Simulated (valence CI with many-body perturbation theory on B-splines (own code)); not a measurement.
## Rf⁹⁰⁺: E2, M1 decay

Calculated by relativistic CI+MBPT: four valence electrons over a frozen Dirac-Fock core [Ne], a basis of 11 s, 11 p, 10 d, 8 f, 5 g, 2 h functions for each j, with the one-electron correlation potential Σ1 (screened to all orders), the two-electron term Σ2, the three-electron term Σ3, Breit, model QED; selected single and double excitations, second order for the rest, scaled by the run's own slope (own B-spline code, finite nucleus).

No measured spectrum was set against this ion. As an estimate, large intervals hold to a few tenths of a per cent, small ones and those within an open d or f shell to about a per cent. Among the levels kept, up to 670 cm⁻¹ of a level comes from second order outside the variational space, and about a tenth of that is noise between levels of different J, which matters for small intervals.

Lines 1 to 38 of 38 in falling wavelength, among levels below 533.44 Ry, chosen from the decays that carry over 1 % of a level's rate. Wavelengths and rates use the calculated energies. Electric multipoles are in the length gauge, E1 and E2 with the static RPA response of the core. Weak lines are less certain than strong ones. Lines between different terms over intervals too small for the method are left out, as are lines whose strength nearly cancels.

Levels are named by their leading jj configuration (3d3/2^4 stands for four electrons in 3d with j = 3/2), which in mixed levels can hold well under half, so a name can repeat and another be missing. Letters in brackets count levels of one name in rising energy.

```csv
λ vac (Å),Upper,Lower,Type,A (s⁻¹),Branch %
6.509,(3s 3p1/2 3p3/2 3d5/2) J=4 [a],(3s 3p1/2^2 3d5/2) J=3,M1,3.38e+10,9.7
6.424,(3s 3p1/2 3p3/2 3d3/2) J=0,(3s 3p1/2^2 3d3/2) J=1,M1,3.47e+10,7.4
6.414,(3s 3p1/2 3p3/2 3d3/2) J=1 [a],(3s 3p1/2^2 3d3/2) J=1,M1,3.27e+10,1.9
6.393,(3s 3p1/2 3p3/2 3d5/2) J=5,(3s 3p1/2^2 3d5/2) J=3,E2,3.71e+09,6.8
6.345,(3s^2 3p3/2 3d5/2) J=4,(3s^2 3p1/2 3d5/2) J=3,M1,3.22e+10,46.8
6.345,(3s^2 3p3/2 3d5/2) J=4,(3s^2 3p1/2 3d5/2) J=3,E2,1.58e+09,2.3
6.336,(3s 3p1/2 3p3/2 3d3/2) J=4,(3s 3p1/2^2 3d3/2) J=2,E2,4.12e+09,2.1
6.331,(3s^2 3p3/2 3d5/2) J=4,(3s^2 3p1/2 3d5/2) J=2,E2,2.93e+09,4.3
6.304,(3s^2 3p1/2 3p3/2) J=1,(3s^2 3p1/2^2) J=0,M1,4.23e+10,100.0
6.277,(3s^2 3p3/2 3d5/2) J=2,(3s^2 3p1/2 3d5/2) J=2,M1,2.50e+10,1.6
6.265,(3s^2 3p1/2 3p3/2) J=2,(3s^2 3p1/2^2) J=0,E2,3.92e+09,100.0
6.259,(3s^2 3p3/2^2) J=2,(3s^2 3p1/2 3p3/2) J=2,M1,3.22e+10,18.5
6.259,(3s^2 3p3/2^2) J=2,(3s^2 3p1/2 3p3/2) J=2,E2,6.91e+09,4.0
6.220,(3s^2 3p3/2^2) J=2,(3s^2 3p1/2 3p3/2) J=1,M1,3.23e+10,18.5
6.220,(3s^2 3p3/2^2) J=2,(3s^2 3p1/2 3p3/2) J=1,E2,3.00e+09,1.7
6.161,(3s^2 3p3/2^2) J=0,(3s^2 3p1/2 3p3/2) J=2,E2,1.05e+10,7.5
6.132,(3s^2 3p3/2 3d5/2) J=1,(3s^2 3p1/2 3d5/2) J=2,M1,3.28e+10,1.2
6.123,(3s^2 3p3/2^2) J=0,(3s^2 3p1/2 3p3/2) J=1,M1,6.69e+10,48.0
4.757,(3s 3p1/2 3p3/2 3d3/2) J=4,(3s^2 3p1/2 3p3/2) J=2,E2,1.05e+10,5.2
4.733,(3s 3p1/2 3d3/2^2) J=3,(3s^2 3p1/2 3d3/2) J=2,E2,1.72e+10,1.6
4.716,(3s 3p1/2^2 3d3/2) J=2,(3s^2 3p1/2^2) J=0,E2,1.33e+10,9.0
4.701,(3p1/2^2 3d3/2^2) J=2,(3s 3p1/2^2 3d3/2) J=2,E2,2.60e+10,5.1
4.679,(3p1/2^2 3d3/2^2) J=2,(3s 3p1/2^2 3d3/2) J=1,E2,1.20e+10,2.4
4.628,(3p1/2^2 3d3/2^2) J=0,(3s 3p1/2^2 3d3/2) J=2,E2,4.04e+10,8.4
4.085,(3s 3p1/2 3p3/2 3d5/2) J=1 [a],(3s^2 3p1/2 3p3/2) J=1,E2,3.67e+10,1.1
4.074,(3s 3p1/2 3d5/2^2) J=4 [b],(3s^2 3p1/2 3d5/2) J=3,E2,7.18e+10,1.8
4.073,(3p1/2^2 3d3/2 3d5/2) J=3,(3s 3p1/2^2 3d3/2) J=2,E2,2.37e+10,1.2
4.064,(3s 3p1/2 3d5/2^2) J=3 [b],(3s^2 3p1/2 3d5/2) J=2,E2,6.10e+10,1.1
4.061,(3s 3p1/2^2 3d5/2) J=2,(3s^2 3p1/2^2) J=0,E2,4.81e+10,2.5
4.059,(3s 3p1/2 3d5/2^2) J=2 [b],(3s^2 3p1/2 3d5/2) J=3,E2,5.73e+10,1.1
4.057,(3p1/2^2 3d5/2^2) J=2,(3s 3p1/2^2 3d5/2) J=2,E2,6.06e+10,1.5
4.048,(3p1/2^2 3d5/2^2) J=4,(3s 3p1/2^2 3d5/2) J=3,E2,4.91e+10,1.4
4.047,(3s 3p1/2 3d3/2 3d5/2) J=1 [b],(3s^2 3p1/2 3d3/2) J=2,E2,4.50e+10,1.1
4.044,(3p1/2^2 3d3/2 3d5/2) J=4,(3s 3p1/2^2 3d3/2) J=2,E2,3.53e+10,1.7
4.040,(3s 3p1/2 3d3/2 3d5/2) J=0,(3s^2 3p1/2 3d3/2) J=2,E2,4.94e+10,1.3
4.034,(3p1/2^2 3d3/2 3d5/2) J=2,(3s 3p1/2^2 3d3/2) J=1,E2,2.60e+10,1.2
4.020,(3p1/2^2 3d3/2 3d5/2) J=1,(3s 3p1/2^2 3d3/2) J=1,E2,3.54e+10,1.6
4.004,(3p1/2^2 3d5/2^2) J=0,(3s 3p1/2^2 3d5/2) J=2,E2,8.05e+10,1.7
```

The run behind this took 1.9 min of wall time on one thread of Arm Neoverse V2. The host was shared, so the time is rough.
